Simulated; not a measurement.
Reaction (formal exchange of groups at a Cd–O bond): `[SiH3][O][Cd][SH]` + `CC(N)S` → `[SH][Cd][SH]` + `CC(N)O[SiH3]`

Gas-phase electronic energies from the program, PBE0-D4/def2-TZVP geometries. CBS: MP2 limit from def2 TZ/QZ plus the TZ coupled-cluster correction, frozen cores. Functionals use def2-TZVPP. HSE06 is defined as in plane-wave codes. def2 core potentials past Kr. For Cd outer-core shells are correlated without core-valence functions, which leaves a few kJ/mol of doubt a bond. One conformer a species, not always the lowest.

CCSD(T)/CBS gives -62.7 kJ/mol.

(1) Another level gave -68.7 kJ/mol. Which?
A. HSE06-D4/def2-TZVPP
B. CCSD/def2-TZVPP
C. MP2/def2-TZVPP
D. PBE/def2-TZVPP

Largest T1 diagnostic among the species: 0.014.

Answers

(1) D. PBE -68.7, HSE06-D4 -73.0, CCSD/def2-TZVPP -62.5, MP2/def2-TZVPP -58.2 kJ/mol.

From r2SCAN to r2SCAN0 (25 % exact exchange), in def2-TZVPP and without D4, ΔE moves by −3.7 kJ/mol. Leaving LDA and LC-ωPBE aside and taking each functional with its dispersion term where it has one, the values, not all of them listed here, spread over 10.0 kJ/mol, from r2SCAN0-D4 to B2PLYP. LDA lies −10.4 kJ/mol from PBE without D4.

CCSD(T)/CBS has its own doubt, a few kJ/mol and more with outer-core shells, so smaller differences from it don't rank the levels.

Wall-clock times of runs on species here (5 to 14 atoms): LC-wPBE/def2-TZVPP single point (3 runs), 1.6 to 3.7 s each; CCSD(T)/def2-TZVPP single point (4 runs), 73 s to 7.8 min each. They ran on 2 to 4 threads of various AMD EPYC and Arm Neoverse processors (where recorded). Some hosts were shared with other jobs. The program was a development build.
